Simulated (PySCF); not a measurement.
Finite-field polarisability of O⁻ (oxygen, charge -1)

[He] 2s2 2p5, 2P determinant. Calculation: PySCF 2.14, in aug-cc-pVTZ-DK (5s4p3d2f, 46 functions); the spin-free X2C one-electron Hamiltonian (Gaussian nucleus). Frozen: 1s2. Energy changes in a uniform field (μhartree):

```csv
axis,F (au),HF,MP2,CCSD,CCSD(T)
x,0.0049,-100.402,-118.107,-115.686,-119.135
x,0.0098,-401.788,-472.748,-463.062,-476.898
y,0.0038,-99.491,-119.779,-118.789,-124.961
y,0.0076,-398.584,-479.253,-475.699,-500.348
```

By symmetry the remaining axis equals y.

Q: Derive α along x at CCSD(T) from the two fields.

A: With ΔE = −αF²/2 − γF⁴/24, α = −(16 ΔE(F) − ΔE(2F))/(6F²) = 9.921 bohr³.

Q: And the mean polarisability at each level?

A: The components xx, yy, zz at CCSD(T) are 9.921, 17.30, 17.30, the third axis being equal by symmetry to one of the two computed. Means: HF 11.97, MP2 14.34, CCSD 14.18, CCSD(T) 14.84 bohr³.

The polarisability of an anion needs two sets of diffuse s and p functions; this basis lacks them, so these values show the method and not the converged property.
